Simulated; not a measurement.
Computed with an electronic-structure code on PBE0-D4/def2-TZVP structures; ΔE is electronic, products minus reactants. CBS: MP2 limit from def2 TZ/QZ plus the TZ coupled-cluster correction, frozen cores. This one scheme is used for every species. DFT in def2-TZVPP. B3LYP here is the variant with VWN-RPA as its local correlation; programs differ in this. One conformer a species, not always the lowest.

Consider the ligand exchange at the Si–N bond: `C=C[Si](N)(N)F` + `O[SiH3]` → `C=C[Si](N)(F)O[SiH3]` + NH₃.

```tsv
level	ΔE (kJ/mol)
B3LYP-D4	-65.1
r2SCAN	-59.2
PBE0	-54.6
B3LYP	-58.6
SCS-MP2/def2-TZVPP	-63.2
CCSD/def2-TZVPP	-64.1
HF/def2-QZVPP	-71.6
HF/CBS(def2)	-71.8
```

(1) What does CCSD(T)/CBS give? (Estimate.)

Largest T1 diagnostic among the species: 0.011.

Answers

(1) The program gave: -63.1 kJ/mol. The listed levels differ from it by -2.0, 3.9, 8.5, 4.5, -0.1, -1.0, -8.5, -8.7 kJ/mol.

From PBE to PBE0 (25 % exact exchange), in def2-TZVPP and without D4, ΔE moves by −3.7 kJ/mol. In def2-TZVPP, CCSD(T) changes the Hartree–Fock value by +6.7 kJ/mol (the triples alone add +0.8 kJ/mol) and MP2 changes it by +8.3 kJ/mol. The D4 term adds −6.5 kJ/mol with B3LYP and −4.1 kJ/mol with PBE0; it sums over pairs of atoms, weighted by their polarisabilities, and B3LYP, whose exchange is more repulsive, gets the larger term.

CCSD(T)/CBS has its own doubt, a few kJ/mol and more with outer-core shells, so smaller differences from it don't rank the levels.

Wall-clock times of runs on species here (4 to 15 atoms): PBE0-D4/def2-TZVPP single point (4 runs), 0.46 to 4.3 s each on 2 threads, plus one NVIDIA H100 GPU for 2 of the runs; PBE0-D4/def2-TZVP vibrational analysis (2 runs), 7.5 to 22 s each on 2 threads. The processor was AMD EPYC 7R13 (where recorded). Some hosts and some GPUs were shared, so the times are rough. The program was a development build.
